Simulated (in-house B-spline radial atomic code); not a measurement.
Response and correlation along the 114-electron series, closed shell [Rn] 5f14 6d10 7s2 (7p1/2)2; the second-order energy is extrapolated in partial waves. Computed with an all-electron radial atomic-structure program (B-spline basis): relativistic RPA and second-order many-body perturbation theory on Dirac-Hartree-Fock.

Closed in jj coupling only.

For ions that NIST doesn't list, the configuration is carried over from the isoelectronic series.

```tsv
ion	Z	dipole polarisability (bohr³)	quadrupole polarisability (bohr⁵)	ratio of RPA to uncoupled dipole	second order correlation energy (Eh)	C6 of two such ions (Eh bohr⁶)
Fl	114	30.232	466.32	1.0449	-8.8783	336.16
Mc+	115	16.448	167.83	0.92914	-8.919	163.92
Lv2+	116	11.025	84.905	0.87945	-8.9623	99.503
Ts3+	117	8.0778	49.995	0.85071	-9.0074	66.711
Og4+	118	6.2275	32.173	0.83154	-9.0539	47.463
```

(1) How fast does the dipole polarisability fall along the series?

Results:

(1) From 30.23 to 6.228 bohr³; a fit of its logarithm against log Z from Z = 114 to 118 has slope -44.94.

Time and hardware: 5 timed runs behind this took 31 to 69 s of wall time each (median 59 s), on one thread (processor not recorded).
